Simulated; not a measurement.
InEt2(NH2) (C₄H₁₂InN). Charge 0, multiplicity 1. Geometry B3LYP-D4/def2-SVP, basis def2-TZVP.

```csv
run,HOMO (eV),LUMO (eV)
A,-6.44,-0.44
B,-5.36,-1.39
C,-9.25,1.38
D,-5.39,-0.87
E,-5.15,-1.14
F,-7.66,0.16
```

In the def2 sets In takes a core potential; there is no spin–orbit coupling. LC-ωPBE has ω = 0.4 bohr⁻¹.

**Question.** The runs used BHLYP, LC-ωPBE, LDA (SPW92), PBE, PBE0, r2SCAN. Estimate which is which.

**Answer.** A PBE0 (25 % exact exchange); B LDA (SPW92) (0 % exact exchange); C LC-ωPBE (range-separated); D r2SCAN (0 % exact exchange); E PBE (0 % exact exchange); F BHLYP (50 % exact exchange). Exact exchange lowers occupied and raises empty levels; among semilocal functionals meta-GGAs tend to open the gap a little, and such runs are hard to tell apart. The gap grows from 3.97 eV (LDA (SPW92)) to 10.63 eV (LC-ωPBE).

Run times: 6 timed runs behind this (inputs of 18 atoms) took 1.9 to 6.5 s of wall time each (median 4.8 s), on 4 threads of Arm Neoverse V2. Among them: LC-wPBE/def2-TZVP single point, 4.2 s. The hosts were shared with other jobs. The program was a development build.
